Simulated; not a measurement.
Rg I, 111 electrons, occupied as [Rn] 5f14 6d10 7s0.75 7p0.25 (fractional occupations, a model configuration). Calculated with a radial shooting solver on a logarithmic mesh with Libxc functionals: Dirac Kohn-Sham, BLYP, spin-unpolarised, spherical densities, finite nucleus; open shells fill j = l - 1/2 first; Fermi nuclear charge, rms radius 6.05 fm (estimated from 0.836 A^(1/3) + 0.57 fm).

Normalised radial functions P(r) = r R(r) (large component), r in bohr:

r	5f7/2
0.0008901	0.0000
0.001053	0.0000
0.001246	0.0000
0.001485	0.0000
0.001757	0.0000
0.002078	0.0000
0.002458	0.0000
0.002908	0.0000
0.003468	0.0000
0.004102	0.0000
0.004853	0.0000
0.00574	0.0001
0.006845	0.0001
0.008097	0.0002
0.009579	0.0004
0.01133	0.0007
0.0134	0.0013
0.01598	0.0025
0.01891	0.0044
0.02237	0.0078
0.02646	0.0137
0.03155	0.0240
0.03732	0.0403
0.04415	0.0659
0.05222	0.1049
0.06178	0.1616
0.07367	0.2442
0.08714	0.3462
0.1031	0.4660
0.1219	0.5895
0.1454	0.6955
0.172	0.7375
0.2035	0.6824
0.2407	0.5013
0.2847	0.1908
0.3395	-0.2362
0.4016	-0.6677
0.4751	-1.0316
0.562	-1.2501
0.6702	-1.2868
0.7928	-1.1600
0.9378	-0.9338
1.109	-0.6756
1.312	-0.4399
1.565	-0.2501
1.851	-0.1301
2.19	-0.0599
2.59	-0.0241
3.089	-0.0079
3.654	-0.0023
4.322	-0.0005
5.113	-0.0001
6.048	0.0000
7.212	0.0000
8.532	0.0000
10.09	0.0000
11.94	0.0000
14.24	0.0000
16.84	0.0000
19.92	0.0000

5f7/2: eigenvalue -59.828 eV, 1 radial node at r = 0.309 bohr, <r> = 0.741 bohr, 90 % of the charge inside 1.12 bohr.

Run time: the calculation behind this took 0.32 s on one thread of Arm Neoverse N1. The host was shared, so the time is rough.
